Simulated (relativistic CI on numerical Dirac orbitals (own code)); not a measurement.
## Inner-shell lines of Mo XXX

Computed by Dirac-Coulomb-Breit CI, separate exchange-only KLI orbitals for each configuration, model QED (radiative potential, 1s self-energy scaled to tabulated hydrogen-like ionisation energies), valence Slater integrals scaled by 0.85 (own radial code, finite nucleus).

Configuration list (outside the closed core 2s2 2p6): 1s²3s²3p, 1s3s²3p², 1s3s²3p4p, 1s3s3p³, 1s3s3p²4p, 1s²3s3p². Levels of other configurations are missing.

The table holds the strongest lines. The upper levels have an inner-shell vacancy. Auger decay, open to those above the ionisation limit, is not computed, and radiative decays to configurations outside the model are missing too. Absolute energies can be off by a few tenths of a per cent, and at this charge the scaling can make term splittings too narrow, so close lines can change order. LS names give the leading component, which can be well under half, for lower levels too. Brackets number the levels in order of energy.

| λ (Å) | Upper | Lower | A (s⁻¹) | gA (s⁻¹) |
| --- | --- | --- | --- | --- |
| 0.622598 | 1s3s3p³ ⁴D°3/2 [22] | 1s²3s3p² ²D3/2 [6] | 1.36e+14 | 5.44e+14 |
| 0.622545 | 1s3s²3p² ⁴P5/2 [13] | 1s²3s²3p ²P°3/2 [2] | 1.77e+14 | 1.06e+15 |
| 0.622543 | 1s3s²3p² ⁴P1/2 [11] | 1s²3s²3p ²P°1/2 [1] | 2.57e+14 | 5.14e+14 |
| 0.622519 | 1s3s²3p² ²P1/2 [14] | 1s²3s²3p ²P°3/2 [2] | 2.21e+14 | 4.41e+14 |
| 0.622498 | 1s3s3p³ ⁴S°3/2 [20] | 1s²3s3p² ⁴P5/2 [5] | 3.27e+14 | 1.31e+15 |
| 0.622393 | 1s3s²3p² ²D3/2 [15] | 1s²3s²3p ²P°3/2 [2] | 1.54e+14 | 6.18e+14 |
| 0.622261 | 1s3s3p³ ⁴S°3/2 [20] | 1s²3s3p² ⁴P3/2 [4] | 1.76e+14 | 7.04e+14 |
| 0.62219 | 1s3s3p³ ²D°3/2 [25] | 1s²3s3p² ²D3/2 [6] | 1.06e+14 | 4.24e+14 |
| 0.622149 | 1s3s3p³ ⁴D°3/2 [22] | 1s²3s3p² ⁴P5/2 [5] | 1.27e+14 | 5.08e+14 |
| 0.621822 | 1s3s3p³ ⁴P°3/2 [28] | 1s²3s3p² ²D3/2 [6] | 1.23e+14 | 4.92e+14 |
| 0.621813 | 1s3s3p³ ⁴D°7/2 [24] | 1s²3s3p² ⁴P5/2 [5] | 2.48e+14 | 1.99e+15 |
| 0.62179 | 1s3s3p³ ⁴D°5/2 [23] | 1s²3s3p² ⁴P3/2 [4] | 2.63e+14 | 1.58e+15 |
| 0.621749 | 1s3s3p³ ⁴S°3/2 [20] | 1s²3s3p² ⁴P1/2 [3] | 4.68e+14 | 1.87e+15 |
| 0.621721 | 1s3s²3p² ²D5/2 [16] | 1s²3s²3p ²P°3/2 [2] | 1.79e+14 | 1.08e+15 |
| 0.621719 | 1s3s²3p² ²P1/2 [14] | 1s²3s²3p ²P°1/2 [1] | 5.76e+14 | 1.15e+15 |
| 0.621647 | 1s3s3p³ ²P°1/2 [29] | 1s²3s3p² ²D3/2 [6] | 4.79e+14 | 9.57e+14 |
| 0.621593 | 1s3s²3p² ²D3/2 [15] | 1s²3s²3p ²P°1/2 [1] | 4.67e+14 | 1.87e+15 |
| 0.62157 | 1s3s3p³ ²D°3/2 [31] | 1s²3s3p² ²D3/2 [6] | 4.80e+14 | 1.92e+15 |
| 0.621568 | 1s3s²3p² ²P3/2 [17] | 1s²3s²3p ²P°3/2 [2] | 7.20e+14 | 2.88e+15 |
| 0.621508 | 1s3s3p³ ²D°5/2 [26] | 1s²3s3p² ⁴P5/2 [5] | 4.53e+14 | 2.72e+15 |
| 0.621505 | 1s3s3p³ ²D°3/2 [25] | 1s²3s3p² ⁴P3/2 [4] | 3.57e+14 | 1.43e+15 |
| 0.621451 | 1s3s3p³ ⁴D°1/2 [21] | 1s²3s3p² ⁴P1/2 [3] | 3.81e+14 | 7.63e+14 |
| 0.621374 | 1s3s3p³ ⁴P°3/2 [28] | 1s²3s3p² ⁴P5/2 [5] | 1.68e+14 | 6.72e+14 |
| 0.621344 | 1s3s²3p² ²S1/2 [18] | 1s²3s²3p ²P°3/2 [2] | 3.75e+14 | 7.50e+14 |
| 0.621264 | 1s3s3p³ ⁴P°1/2 [27] | 1s²3s3p² ⁴P3/2 [4] | 3.46e+14 | 6.93e+14 |
| 0.599394 | 1s3s3p²4p ⁶D°3/2 [60] | 1s²3s3p² ⁴P1/2 [3] | 1.21e+14 | 4.86e+14 |
| 0.599384 | 1s3s3p²4p ⁴D°3/2 [70] | 1s²3s3p² ⁴P3/2 [4] | 1.13e+14 | 4.52e+14 |
| 0.599373 | 1s3s3p²4p ⁴P°5/2 [75] | 1s²3s3p² ⁴P5/2 [5] | 1.10e+14 | 6.63e+14 |
| 0.599345 | 1s3s3p²4p ⁴D°5/2 [71] | 1s²3s3p² ⁴P3/2 [4] | 1.23e+14 | 7.39e+14 |
| 0.599345 | 1s3s3p²4p ⁴D°7/2 [76] | 1s²3s3p² ⁴P5/2 [5] | 1.05e+14 | 8.44e+14 |
| 0.599295 | 1s3s3p²4p ⁴P°3/2 [79] | 1s²3s3p² ⁴P5/2 [5] | 1.90e+14 | 7.61e+14 |
| 0.599203 | 1s3s3p²4p ²F°5/2 [99] | 1s²3s3p² ²D3/2 [6] | 8.10e+13 | 4.86e+14 |
| 0.59913 | 1s3s3p²4p ⁴D°7/2 [85] | 1s²3s3p² ⁴P5/2 [5] | 7.79e+13 | 6.23e+14 |
| 0.599092 | 1s3s²3p4p ²D3/2 [44] | 1s²3s²3p ²P°1/2 [1] | 1.83e+14 | 7.33e+14 |
| 0.599053 | 1s3s²3p4p ²D5/2 [51] | 1s²3s²3p ²P°3/2 [2] | 1.73e+14 | 1.04e+15 |

Time and hardware: the run behind this took 0.39 s of wall time on one thread (processor not recorded).
